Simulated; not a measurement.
Calculated with an electronic-structure code (gas phase, PBE0-D4/def2-TZVP geometries, no zero-point term in ΔE). CCSD(T)/CBS is the MP2 limit (def2-TZVPP, def2-QZVPP) plus CCSD(T) − MP2 in def2-TZVPP, frozen cores. Functionals use def2-TZVPP. One conformer a species, not always the lowest.

`CCCCSC` + `BO[SiH2]S` → `BO[SiH2]SC` + `CCCSC`  (substitution at a C–C bond)

Is it downhill or uphill in electronic energy at CCSD(T)/CBS, and by how much? (Best estimate.)

Computed: Uphill: ΔE = +12.6 kJ/mol.

What do these levels give: ωB97X-V, ωB97M-V, r2SCAN, PBE0, MP2/def2-TZVPP, CCSD/def2-TZVPP? (An estimate is asked.)

The calculation gave: ωB97X-V 12.3, ωB97M-V 12.2, r2SCAN 10.2, PBE0 11.7, MP2/def2-TZVPP 13.7, CCSD/def2-TZVPP 17.0 kJ/mol.

Largest T1 diagnostic among the species: 0.013.

Wall times of runs on species here: PBE0-D4/def2-TZVP vibrational analysis (2 runs), 2.5 to 4.7 min each. They ran on 2 to 4 threads of Intel Xeon or Intel Xeon Platinum 8175M. Shared hosts; development build.
